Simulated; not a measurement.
`C[CH2][Ga]([CH3])[Cl]` + NH₃ → `[CH3][Ga]([NH2])[Cl]` + ethane  (ligand exchange at a Ga–C bond)

Gas-phase electronic energies from the program, PBE0-D4/def2-TZVP geometries. CBS: MP2 limit from def2 TZ/QZ plus the TZ coupled-cluster correction, frozen cores. This one scheme is used for every species. For Ga outer-core shells are correlated without core-valence functions, which leaves a few kJ/mol of doubt a bond. Scalar relativity is left out up to krypton. Each species was taken in one conformer, which may not be the lowest.

```
                species  CCSD/CBS(def2) energy (Eh)
`C[CH2][Ga]([CH3])[Cl]`                 -2502.72601
                    NH₃                   -56.50119
 `[CH3][Ga]([NH2])[Cl]`                 -2479.54482
                   `CC`                   -79.70621
```

Problem. Work out ΔE.

Solution. ΔE = (-2479.54482) + (-79.70621) − (-2502.72601) − (-56.50119) = -0.02383 Eh = -62.6 kJ/mol. CCSD(T)/CBS gives -60.8 kJ/mol.

Largest T1 diagnostic among the species: 0.012.

At CCSD(T), def2-SVP lies −14.5 kJ/mol from the extrapolated value and def2-TZVPP −1.8 kJ/mol. In def2-TZVPP, CCSD(T) changes the Hartree–Fock value by +14.5 kJ/mol (the triples alone add +1.8 kJ/mol) and MP2 changes it by +14.3 kJ/mol. Leaving LDA and LC-ωPBE aside and taking each functional with its dispersion term where it has one, the values, not all of them listed here, spread over 12.6 kJ/mol, from B2PLYP to revPBE-D4.

Wall times of runs on species here (4 to 13 atoms): revPBE-D4/def2-TZVPP single point (4 runs), 0.56 to 10 s each on 2 to 4 threads, plus one NVIDIA H100 GPU for one of the runs; PBE0-D4/def2-TZVP vibrational analysis (4 runs), 7.5 s to 2.8 min each on 2 to 4 threads, plus one NVIDIA H100 GPU for one of the runs. They ran on AMD EPYC 7R13 or Arm Neoverse V2 (where recorded). Some hosts and some GPUs were shared with other jobs. The program was a development build.
